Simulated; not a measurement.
The same group exchange along the group B, Al, Ga, In.

Computed with an electronic-structure code on PBE0-D4/def2-TZVP structures; ΔE is electronic, products minus reactants. CCSD(T)/CBS is the MP2 limit (def2-TZVPP, def2-QZVPP) plus CCSD(T) − MP2 in def2-TZVPP, frozen cores. This one scheme is used for every species. DFT in def2-TZVPP. def2 core potentials past Kr. For Ga, In outer-core shells are correlated without core-valence functions, which leaves a few kJ/mol of doubt a bond. Scalar relativity is left out up to krypton. One conformer a species, not always the lowest.

```tsv
reaction	CCSD(T)/CBS(def2) (kJ/mol)
`FB(F)F` + `C=C` → `C=CB(F)F` + H–F	111
`[F][Al]([F])[F]` + `C=C` → `C=[CH][Al]([F])[F]` + H–F	159
`[F][Ga]([F])[F]` + `C=C` → `C=[CH][Ga]([F])[F]` + H–F	?
`[F][In]([F])[F]` + `C=C` → `C=[CH][In]([F])[F]` + H–F	27
```

(1) Fill in the missing values. (Estimate.)

Largest T1 diagnostic: 0.018, for `[F][In]([F])[F]`.

## Answers

(1) The program gave: `[F][Ga]([F])[F]` + `C=C` → `C=[CH][Ga]([F])[F]` + H–F: +44.1 kJ/mol.

Wall-clock times of runs on species here: PBE0-D4/def2-TZVP vibrational analysis (9 runs), 1.2 s to 2.3 min each. They ran on 2 to 4 threads of various AMD EPYC, Arm Neoverse and Intel Xeon processors (where recorded). Some shared hosts; development build.
